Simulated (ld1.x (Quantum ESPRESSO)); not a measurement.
## scandium (Sc): TM pseudisation with revPBE, fully relativistic reference atom.

- Element: scandium
- Generator: ld1.x (Quantum ESPRESSO) 7.5
- Type: norm-conserving Troullier–Martins (Kleinman–Bylander form)
- Functional: revPBE
- Relativity: fully relativistic
- Frozen core: [Ne]
- Valence charge: 11
- Reference configuration: 3s2 3p6 3d1.5 4s1.5 4p0
- Partial waves: 3s (bound): rc 1.30 bohr; 3p (bound): rc 1.10 bohr; 3d (bound): rc 2.50 bohr
- Local potential: all-electron potential smoothed inside 1.60 bohr (lloc = -1)
- Core correction: a·sin(br)/r model core, default radius (core density twice the valence density)

Open shells are filled in proportion to 2j + 1 (rel_dist='average').

Occupied shells without a wave of their own: 4s. They enter only through the test configuration that unscreens the potential, and ld1.x also counts them in the model core charge.

All-electron outer shells of the reference configuration (revPBE, scalar-relativistic, ld1.x):

```tsv
shell	level (eV)	outermost node (bohr)	outermost maximum (bohr)
2s	-472.49	0.10	0.28
2p	-386.29	–	0.23
3s	-53.39	0.42	0.93
3p	-32.02	0.39	0.97
4s	-3.76	1.33	3.22
3d	-2.04	–	1.13
4p	-1.27	1.51	4.23
```

What the tests gave:

```json
{
 "Ghost test": "no extra level below or beside the all-electron valence levels (s, p1/2, p3/2, d3/2, d5/2, f tested) (spherical-Bessel basis up to 400 Ry, 20 bohr box)",
 "Largest excitation error": "-353 meV (all-electron minus pseudo) for 3s2 3p6 3d1 4s0 4p0, out of 7 test configurations"
}
```

ld1.x takes every shell without a wave as core, so the model core holds the 4s electrons as well and exchange and correlation see them twice. This cancels in the reference configuration, but the file is broken for other ones, and its errors say nothing about a proper core correction.

Generation and tests took about 2.2 s on one core of a shared server CPU.
